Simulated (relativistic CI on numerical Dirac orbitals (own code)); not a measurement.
**Line list: Electric-dipole lines, Hs LXX**

Method of calculation: Dirac-Coulomb-Breit CI, KLI orbitals optimised for each configuration, model QED, unscaled Slater integrals (own radial code, finite nucleus).

CI space (outside the closed core [Ar] 3d10): 4s²4p⁶4d³, 4s²4p⁶4d²4f, 4s²4p⁵4d⁴, 4s²4p⁵4d³4f, 4s4p⁶4d⁴, 4s4p⁶4d³4f, 4s²4p⁶4d4f5s, 4s²4p⁶4d²5s, 4s²4p⁶4d²5p, 4s²4p⁵4d³5s, 4s²4p⁶4d²5f, 4s²4p⁶4d5s5p, 4p⁶4d⁴4f, 4s4p⁶4d²4f5s, 4s²4p⁶4d²6s, 4s²4p⁶4d²6p, 4s²4p⁶4d²6f, 4s²4p⁶4d²7p, 4s²4p⁶4d4f², 4s²4p⁶4f³, 4s²4p⁵4d4f³, 4s4p⁶4d4f³, 4s²4p⁶4f²5s, 4p⁶4d⁵, 4p⁵4d⁶, 4p⁵4d⁵4f, 4s²4p⁶4d5s², 4s²4p⁶4f5s², 4s²4p⁵4d4f5s², 4s4p⁶4d4f5s². Double excitations out of closed p, d and f shells are left out; levels of such configurations are missing from the list, as are those of other unlisted configurations, and high levels can miss mixing partners. These lack a partner that the ground configuration has and come out too high: 4s²4p⁶4d²5p, 4s²4p⁵4d³5s, 4s²4p⁶4d²5f, 4s²4p⁶4d²6s, 4s²4p⁶4d²6p.

```tsv
λ vac (nm)	Lower	Upper	A (s⁻¹)	gf	Branching (%)
2.3465	4s²4p⁶4d³ ²D3/2 [1]	4s²4p⁶4d²4f ²F°5/2 [46]	9.45e+12	4.68e+00	99.7
2.3519	4s²4p⁶4d³ ⁴F5/2 [2]	4s²4p⁶4d²4f ²D°5/2 [115]	5.00e+12	2.49e+00	61.2
2.3536	4s²4p⁶4d³ ⁴F5/2 [2]	4s²4p⁶4d²4f ⁴G°7/2 [114]	3.64e+12	2.42e+00	40.2
2.3589	4s²4p⁶4d³ ⁴P3/2 [3]	4s²4p⁶4d²4f ⁴F°3/2 [118]	5.83e+12	1.95e+00	61.7
2.3650	4s²4p⁶4d³ ⁴P1/2 [6]	4s²4p⁶4d²4f ⁴D°1/2 [122]	7.78e+12	1.31e+00	84.2
2.3684	4s²4p⁶4d³ ⁴P3/2 [3]	4s²4p⁶4d²4f ²D°5/2 [115]	3.00e+12	1.51e+00	36.6
2.3748	4s²4p⁶4d³ ²H9/2 [4]	4s²4p⁶4d²4f ²H°9/2 [117]	3.88e+12	3.28e+00	42.3
2.3757	4s²4p⁶4d³ ²D3/2 [1]	4s²4p⁶4d²4f ²D°3/2 [41]	7.72e+12	2.61e+00	99.4
2.3775	4s²4p⁶4d³ ²G7/2 [5]	4s²4p⁶4d²4f ²H°9/2 [117]	5.22e+12	4.42e+00	56.9
2.3877	4s²4p⁶4d³ ²G7/2 [5]	4s²4p⁶4d²4f ⁴G°7/2 [114]	4.84e+12	3.31e+00	53.5
2.3972	4s²4p⁶4d³ ⁴F7/2 [8]	4s²4p⁶4d²4f ²F°7/2 [195]	3.54e+12	2.44e+00	43.7
2.3979	4s²4p⁶4d³ ²H9/2 [4]	4s²4p⁶4d²4f ²I°11/2 [111]	6.59e+12	6.82e+00	99.6
2.3983	4s²4p⁶4d³ ²D5/2 [7]	4s²4p⁶4d²4f ⁴S°3/2 [131]	3.83e+12	1.32e+00	89.5
2.4083	4s²4p⁶4d³ ²D5/2 [7]	4s²4p⁶4d²4f ²D°5/2 [130]	7.00e+12	3.65e+00	78.4
2.4091	4s²4p⁶4d³ ⁴P5/2 [11]	4s²4p⁶4d²4f ⁴P°3/2 [205]	6.95e+12	2.42e+00	87.4
2.4142	4s²4p⁶4d³ ⁴F7/2 [8]	4s²4p⁶4d²4f ⁴G°9/2 [192]	2.93e+12	2.56e+00	37.0
2.4283	4s²4p⁶4d³ ⁴P5/2 [11]	4s²4p⁶4d²4f ²F°5/2 [199]	3.25e+12	1.72e+00	39.8
2.4322	4s²4p⁶4d³ ⁴F9/2 [9]	4s²4p⁶4d²4f ⁴G°9/2 [192]	4.02e+12	3.56e+00	50.7
2.4360	4s²4p⁶4d³ ⁴F9/2 [9]	4s²4p⁶4d²4f ²H°11/2 [191]	3.20e+12	3.41e+00	46.5
2.4444	4s²4p⁶4d³ ²D5/2 [7]	4s²4p⁶4d²4f ²G°7/2 [121]	3.87e+12	2.77e+00	71.5
2.4496	4s²4p⁶4d³ ⁴F5/2 [2]	4s²4p⁶4d²4f ⁴D°3/2 [105]	3.95e+12	1.42e+00	66.4
2.4529	4s²4p⁶4d³ ⁴P3/2 [3]	4s²4p⁶4d²4f ⁴P°1/2 [107]	5.58e+12	1.01e+00	82.4
2.4575	4s²4p⁶4d³ ⁴F5/2 [2]	4s²4p⁶4d²4f ²F°7/2 [103]	1.96e+12	1.42e+00	41.1
2.4576	4s²4p⁶4d³ ²D3/2 [16]	4s²4p⁶4d²4f ²F°5/2 [215]	5.62e+12	3.05e+00	92.7
2.4668	4s²4p⁶4d³ ²H11/2 [13]	4s²4p⁶4d²4f ²H°11/2 [191]	3.67e+12	4.02e+00	53.4
2.4677	4s²4p⁶4d³ ²F7/2 [14]	4s²4p⁶4d²4f ²G°9/2 [196]	4.91e+12	4.49e+00	83.6
2.4719	4s²4p⁵4d⁴ ²H°11/2 [26]	4s²4p⁵4d³4f ⁴H13/2 [335]	4.78e+12	6.13e+00	99.3
2.4782	4s²4p⁵4d⁴ ⁴F°9/2 [25]	4s²4p⁵4d³4f ⁴G11/2 [325]	2.78e+12	3.07e+00	71.4
2.4798	4s²4p⁶4d³ ²H11/2 [13]	4s²4p⁶4d²4f ²I°13/2 [189]	4.24e+12	5.47e+00	100.0
2.4801	4s²4p⁵4d⁴ ²G°9/2 [31]	4s²4p⁵4d³4f ²H11/2 [364]	4.22e+12	4.67e+00	91.1
2.4834	4s²4p⁵4d⁴ ²P°3/2 [17]	4s²4p⁵4d³4f ²D5/2 [216]	4.32e+12	2.40e+00	97.8
2.4837	4s²4p⁶4d³ ²G7/2 [5]	4s²4p⁶4d²4f ²F°5/2 [106]	3.04e+12	1.69e+00	55.9
2.4838	4s²4p⁶4d³ ²H9/2 [4]	4s²4p⁶4d²4f ²G°9/2 [104]	3.18e+12	2.94e+00	67.1
2.4868	4s²4p⁶4d³ ²G7/2 [5]	4s²4p⁶4d²4f ²G°9/2 [104]	1.55e+12	1.44e+00	32.8
2.4917	4s²4p⁶4d³ ²H9/2 [4]	4s²4p⁶4d²4f ²F°7/2 [103]	2.00e+12	1.49e+00	42.0
2.5205	4s²4p⁶4d³ ²D3/2 [1]	4s²4p⁶4d²4f ²P°1/2 [38]	4.27e+12	8.14e-01	99.8
2.5641	4s²4p⁶4d³ ²G9/2 [18]	4s²4p⁵4d⁴ ²F°7/2 [246]	5.26e+12	4.15e+00	80.4
2.5878	4s²4p⁶4d³ ²H11/2 [13]	4s²4p⁵4d⁴ ²G°9/2 [179]	4.48e+12	4.49e+00	86.6
2.6008	4s²4p⁶4d³ ⁴F9/2 [9]	4s²4p⁵4d⁴ ⁴D°7/2 [176]	3.74e+12	3.03e+00	72.0
2.6112	4s²4p⁶4d³ ²F7/2 [14]	4s²4p⁵4d⁴ ²D°5/2 [180]	3.82e+12	2.34e+00	82.1
2.6343	4s²4p⁶4d³ ²H9/2 [4]	4s²4p⁵4d⁴ ²F°7/2 [93]	2.00e+12	1.66e+00	66.7
2.6401	4s²4p⁶4d³ ²D5/2 [20]	4s²4p⁵4d⁴ ²D°5/2 [247]	4.07e+12	2.55e+00	82.5
2.6750	4s²4p⁶4d³ ²G9/2 [18]	4s²4p⁵4d⁴ ⁴F°9/2 [243]	4.28e+12	4.59e+00	99.7
2.6918	4s²4p⁶4d³ ²H11/2 [13]	4s²4p⁵4d⁴ ²H°11/2 [170]	2.35e+12	3.06e+00	86.7
2.9852	4s²4p⁶4d³ ²G9/2 [18]	4s²4p⁶4d²4f ²H°11/2 [220]	1.88e+12	3.02e+00	99.5
```

Terms are leading LS components. Brackets give the number of a level in order of energy, since labels repeat. The list gives strong lines, with weight on those to low levels, without lines whose two gauges differ by over a factor of 2.5, among the lowest 400 of 9109 levels, so that lines to higher ones, which can be the strongest, are missing. Levels whose partners in the same complex of configurations lie outside the list can be far off, and so can their lines. Rates are taken at the computed energies, electric ones in the length gauge.

At this charge energies of transitions that change n are usually good to better than 1 %, and those within a shell (Δn = 0) to a few per cent.

LS names give the leading component of a level, which can be under half, so a name can repeat, a term be missing and a line seem to break the LS rules.

Time and hardware: the run behind this took 19 s on one thread of Intel Xeon Platinum 8488C (Sapphire Rapids). The host was shared with other jobs.
